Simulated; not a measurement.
Species: the mercury ion Hg3+. Configuration: [Xe] 4f14 5d9.

All-electron calculation, Dirac Kohn-Sham, LDA (Slater exchange, Perdew-Wang correlation), spin-unpolarised, spherical densities, finite nucleus; open shells fill j = l - 1/2 first; Fermi nuclear charge, rms radius 5.4648 fm. Program: a radial shooting solver on a logarithmic mesh with Libxc functionals.

Energy parts (eV):
total: -534545.41
kinetic: 616056.70
electron-nucleus: -1345800.39
Hartree: 205040.40
exchange-correlation: -9842.12

Orbitals (lengths in bohr, moments of r in powers of bohr; <r^-3> diverges for s and p1/2; r(90%) holds 90 % of the orbital's charge):
| orbital | occ. | eigenvalue (eV) | <r^-3> | r(90%) | <1/r> | small-component weight |
|---|---|---|---|---|---|---|
| 1s1/2 | 2 | -82964.76 | - | 0.0304 | 97.42 | 9.24e-02 |
| 2s1/2 | 2 | -14723.07 | - | 0.109 | 24.00 | 2.12e-02 |
| 2p1/2 | 2 | -14136.77 | - | 0.0951 | 23.97 | 2.13e-02 |
| 2p3/2 | 4 | -12191.27 | 21420 | 0.107 | 19.41 | 1.89e-02 |
| 3s1/2 | 2 | -3519.430 | - | 0.265 | 8.805 | 7.10e-03 |
| 3p1/2 | 2 | -3253.521 | - | 0.257 | 8.725 | 7.06e-03 |
| 3p3/2 | 4 | -2822.697 | 5004 | 0.279 | 7.533 | 6.35e-03 |
| 3d3/2 | 4 | -2378.861 | 876.1 | 0.252 | 7.434 | 6.24e-03 |
| 3d5/2 | 6 | -2286.460 | 722.8 | 0.259 | 7.164 | 6.05e-03 |
| 4s1/2 | 2 | -799.8708 | - | 0.573 | 3.734 | 2.43e-03 |
| 4p1/2 | 2 | -685.6755 | - | 0.583 | 3.627 | 2.33e-03 |
| 4p3/2 | 4 | -581.3878 | 1214 | 0.632 | 3.211 | 2.06e-03 |
| 4d3/2 | 4 | -393.8603 | 191.4 | 0.661 | 3.011 | 1.86e-03 |
| 4d5/2 | 6 | -374.4115 | 154.3 | 0.677 | 2.916 | 1.79e-03 |
| 4f5/2 | 6 | -132.7819 | 32.74 | 0.766 | 2.554 | 1.42e-03 |
| 4f7/2 | 8 | -128.5825 | 31.07 | 0.777 | 2.517 | 1.39e-03 |
| 5s1/2 | 2 | -152.3305 | - | 1.28 | 1.530 | 6.30e-04 |
| 5p1/2 | 2 | -114.3481 | - | 1.40 | 1.406 | 5.45e-04 |
| 5p3/2 | 4 | -95.7038 | 213.4 | 1.54 | 1.254 | 4.60e-04 |
| 5d3/2 | 4 | -43.9408 | 21.08 | 2.06 | 0.9606 | 2.79e-04 |
| 5d5/2 | 5 | -41.8574 | 16.53 | 2.13 | 0.9262 | 2.62e-04 |

The highest occupied level is 5d5/2 at -41.857 eV. Summed over all electrons, <r^2> = 37.60 bohr^2, which gives a Langevin (diamagnetic) susceptibility term of -29.8 x 10^-6 cm^3/mol. The density falls to 0.001 e/bohr^3 at r = 3.25 bohr. The electron density at the nucleus is 2.314e+06 e/bohr^3.

Run time: the calculation behind this took 0.17 s on one thread (processor not recorded).
